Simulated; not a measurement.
Frontier orbitals of `Cc1cccc([N+](=O)[O-])c1`.

Charge 0, multiplicity 1. All single points use the PBE0-D4/def2-TZVP geometry. It is one conformer, not always the lowest. Basis def2-TZVPP, the Gaussian-basis code of the program.

| functional | HOMO (eV) | LUMO (eV) | gap (eV) |
| --- | --- | --- | --- |
| PBE | -6.66 | -3.25 | 3.41 |
| BLYP | -6.56 | -3.13 | 3.43 |
| r2SCAN | -6.92 | -3.19 | 3.73 |
| PBE0 | -7.75 | -2.39 | 5.36 |
| HSE06 (plane-wave form) | -7.35 | -2.77 | 4.58 |
| ωB97M-V | -9.81 | -0.27 | 9.54 |

Against PBE, PBE0 changes HOMO and LUMO by −1.09 and +0.86 eV, ωB97M-V by −3.15 and +2.98 eV. A gap of 3.41 eV thus becomes 9.54 eV for the same molecule, so an orbital gap means little without its functional.

Wall time of a run on this molecule: PBE0-D4/def2-TZVP relaxation, 35 s. It ran on one NVIDIA H100 GPU, with 2 threads of AMD EPYC 7R13. Shared host and GPU; development build.
